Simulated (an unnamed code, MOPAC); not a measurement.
Species: P2H5, net charge 1, singlet state. SMILES: P[PH3+]
Geometry: optimised at B3LYP-D3(BJ)/def2-TZVP (unnamed code).

Wanted: vertical electron affinity to the doublet, in eV. Set-up: each state is the SCF solution reached for its charge and spin; non-relativistic; dispersion terms only where a functional's name holds one; spin-orbit terms left out; open shells spin-unrestricted; six Cartesian d functions in 6-31G* and its kin unless marked 5d. Ab initio and DFT rows: single points at B3LYP-D3(BJ) geometries (unnamed code). Semi-empirical rows: differences of heats of formation at the shared geometry for vertical values. Anions need diffuse functions, which STO-3G, LANL2DZ, def2-SVP, cc-pVDZ and Pople sets without + lack.

```csv
species,coefficient,"E at B3LYP/6-31G* (unnamed code), Eh","E at wB97X-V/def2-TZVPD (unnamed code), Eh","heat of formation at AM1 (MOPAC), kcal/mol"
"charge 0, doublet",-1,-685.57744,-685.49589,38.62
"charge 1, singlet",+1,-685.41775,-685.33769,213.24
```

 1 Eh = 27.2114 eV and 1 eV = 23.0605 kcal/mol.

**Question.** Work the quantity out at each level.

**Answer.** 
- B3LYP/6-31G*: the sum of coefficient times E is 0.15969 Eh, or 4.345 eV. Result: 4.35 eV.
- wB97X-V/def2-TZVPD: the sum of coefficient times E is 0.15820 Eh, or 4.305 eV. Result: 4.30 eV.
- AM1: the sum of coefficient times heat of formation is 174.62 kcal/mol, or 7.57 eV.
